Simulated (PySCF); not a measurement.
CH₃Te, charge +1, singlet, geometry from GFN2-xTB (a state made from the parent by changing its charge) (core potentials on Te). Base run: DF-B3LYP/def2-TZVP (PySCF).

Input for PySCF:
```python
from pyscf import gto, scf, dft

mol = gto.Mole()
mol.atom = '''
    C    -1.78585187   -0.11350895    0.03121048
    Te    0.32967253    0.01682145   -0.00433466
    H    -2.16148071   -0.84754375   -0.69940252
    H    -2.16932593   -0.24143550    1.05604311
    H    -2.09705358    0.89531761   -0.31850103
'''
mol.basis = 'def2-tzvp'
mol.ecp = {'Te': 'def2-tzvp'}
mol.charge = 1
mol.verbose = 4
mol.build()

mf = dft.RKS(mol)
mf.xc = 'b3lyp'
mf = mf.density_fit(auxbasis='def2-universal-jkfit')
mf.kernel()
mf.analyze()
```

The base run was repeated with changes; each row names its change, and settings that it needs were set with it.

```json
[
 {"change": "base", "basis functions": "99", "E (Eh)": "-307.67017", "HOMO (eV)": "-12.78", "HOMO-LUMO gap (eV)": "0.74"},
 {"change": "basis = jorge-DZP-DKH; relativity = spin-free X2C (without mol.ecp = {'Te': 'def2-tzvp'}; without mf = mf.density_fit(auxbasis='def2-universal-jkfit'))", "basis functions": "78", "E (Eh)": "-6827.92153", "HOMO (eV)": "-12.81", "HOMO-LUMO gap (eV)": "0.61"},
 {"change": "basis = x2c-TZVPall; relativity = spin-free X2C; nucleus = Gaussian (with mol.nucmod = 'G'; without mol.ecp = {'Te': 'def2-tzvp'}; without mf = mf.density_fit(auxbasis='def2-universal-jkfit'))", "basis functions": "109", "E (Eh)": "-6833.37300", "HOMO (eV)": "-12.81", "HOMO-LUMO gap (eV)": "0.74"},
 {"change": "basis = ANO-RCC-VDZP; relativity = spin-free X2C; nucleus = Gaussian (with mol.nucmod = 'G'; without mol.ecp = {'Te': 'def2-tzvp'}; without mf = mf.density_fit(auxbasis='def2-universal-jkfit'))", "basis functions": "72", "E (Eh)": "-6833.17246", "HOMO (eV)": "-12.80", "HOMO-LUMO gap (eV)": "0.67"},
 {"change": "basis = jorge-DZP-DKH; relativity = spin-free X2C; nucleus = Gaussian (with mol.nucmod = 'G'; without mol.ecp = {'Te': 'def2-tzvp'}; without mf = mf.density_fit(auxbasis='def2-universal-jkfit'))", "basis functions": "78", "E (Eh)": "-6827.73754", "HOMO (eV)": "-12.81", "HOMO-LUMO gap (eV)": "0.61"},
 {"change": "basis = x2c-TZVPall; relativity = none (without mol.ecp = {'Te': 'def2-tzvp'}; without mf = mf.density_fit(auxbasis='def2-universal-jkfit'))", "basis functions": "109", "E (Eh)": "-6514.45220", "HOMO (eV)": "-12.87", "HOMO-LUMO gap (eV)": "0.74"},
 {"change": "basis = ANO-RCC-VDZP; relativity = none (without mol.ecp = {'Te': 'def2-tzvp'}; without mf = mf.density_fit(auxbasis='def2-universal-jkfit'))", "basis functions": "72", "E (Eh)": "-6437.28673", "HOMO (eV)": "-13.56", "HOMO-LUMO gap (eV)": "0.68"},
 {"change": "basis = x2c-TZVPall; relativity = spin-free X2C (without mol.ecp = {'Te': 'def2-tzvp'}; without mf = mf.density_fit(auxbasis='def2-universal-jkfit'))", "basis functions": "109", "E (Eh)": "-6833.55709", "HOMO (eV)": "-12.81", "HOMO-LUMO gap (eV)": "0.74"},
 {"change": "basis = ANO-RCC-VDZP; relativity = spin-free X2C (without mol.ecp = {'Te': 'def2-tzvp'}; without mf = mf.density_fit(auxbasis='def2-universal-jkfit'))", "basis functions": "72", "E (Eh)": "-6833.38975", "HOMO (eV)": "-12.80", "HOMO-LUMO gap (eV)": "0.67"},
 {"change": "basis = jorge-DZP-DKH; relativity = none (without mol.ecp = {'Te': 'def2-tzvp'}; without mf = mf.density_fit(auxbasis='def2-universal-jkfit'))", "basis functions": "78", "E (Eh)": "-6584.56561", "HOMO (eV)": "-12.94", "HOMO-LUMO gap (eV)": "0.61"}
]
```

Absolute energies of different levels of theory aren't comparable as measures of quality.

Basis sets contracted for a relativistic Hamiltonian are a mismatch without it, so the rows without relativity aren't non-relativistic limits. No row has spin-orbit coupling; sets with core potentials leave out the core electrons.
